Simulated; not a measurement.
Cartesian coordinates in Å:
```
C -1.073 -0.288 -1.772
Si -0.540 -0.849 -0.083
C 0.746 0.361 0.621
N 1.516 0.898 -0.246
N 0.814 0.514 1.979
H -1.716 -1.028 -2.253
H -1.616 0.658 -1.711
H -0.186 -0.128 -2.387
H 0.077 -2.202 -0.116
H -1.686 -0.911 0.875
H 2.215 1.513 0.180
H 0.029 0.241 2.544
H 1.418 1.221 2.368
```

Total charge 0; spin multiplicity 1.

List the PBE0/def2-TZVPP orbital energies in eV. (An estimate is asked.)

The calculation gave: Occupied: -1802.27, -391.91, -390.34, -279.72, -277.62, -144.62, -99.29, -99.27, -99.25, -26.42, -23.75, -19.55, -17.13, -15.20, -14.44, -13.55, -11.49, -11.37, -10.76, -9.59, -9.20, -9.07, -7.34, -7.06. Lowest empty: 0.17, 0.84, 1.15, 1.45, 2.25, 2.43, 2.79, 2.87.
